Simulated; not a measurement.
Values are calculated unless marked as measured or tabulated.
Species: Hs2+. Configuration: [Rn] 5f14 6d5 7s1 (the NIST ground configuration).

Code: a radial shooting solver on a logarithmic mesh with Libxc functionals. Model: scalar-relativistic Kohn-Sham, LDA (Slater exchange, Perdew-Wang correlation), spin-unpolarised, spherical densities, point nucleus; hard spherical wall at 3 bohr.

Energy parts (eV):
| part | energy |
|---|---|
| total | -1159256.73 |
| kinetic | 1508202.97 |
| electron-nucleus | -3067228.70 |
| Hartree | 416578.90 |
| exchange-correlation | -16809.90 |

Orbitals (lengths in bohr, moments of r in powers of bohr):
| orbital | occ. | eigenvalue (eV) | <r> | <1/r> |
|---|---|---|---|---|
| 1s | 2 | -175039.4 | 0.01045 | 173.7 |
| 2s | 2 | -35011.61 | 0.04389 | 40.88 |
| 2p | 6 | -26824.53 | 0.04360 | 29.83 |
| 3s | 2 | -9282.300 | 0.1143 | 14.64 |
| 3p | 6 | -7090.017 | 0.1232 | 11.65 |
| 3d | 10 | -5685.327 | 0.1133 | 10.55 |
| 4s | 2 | -2595.164 | 0.2443 | 6.400 |
| 4p | 6 | -1886.344 | 0.2722 | 5.264 |
| 4d | 10 | -1351.656 | 0.2810 | 4.724 |
| 4f | 14 | -839.5429 | 0.2680 | 4.375 |
| 5s | 2 | -650.2864 | 0.4857 | 3.013 |
| 5p | 6 | -416.9843 | 0.5602 | 2.480 |
| 5d | 10 | -226.0274 | 0.6374 | 2.104 |
| 6s | 2 | -114.8067 | 1.025 | 1.321 |
| 6p | 6 | -56.8724 | 1.286 | 1.010 |
| 5f | 14 | -51.3508 | 0.8057 | 1.621 |
| 6d | 5 | -11.5226 | 1.609 | 0.7691 |
| 7s | 1 | -5.1321 | 1.849 | 0.7039 |
| 7p | 0 | 21.2199 | 1.884 | 0.7229 |
| 6f | 0 | 28.8257 | 1.863 | 0.6767 |
| 7d | 0 | 58.1547 | 1.815 | 0.7828 |

The highest occupied level is 7s at -5.132 eV. Summed over all electrons, <r^2> = 52.16 bohr^2, which gives a Langevin (diamagnetic) susceptibility term of -41.3 x 10^-6 cm^3/mol.

Run time: the calculation behind this took 0.27 s of wall time on one thread (processor not recorded).
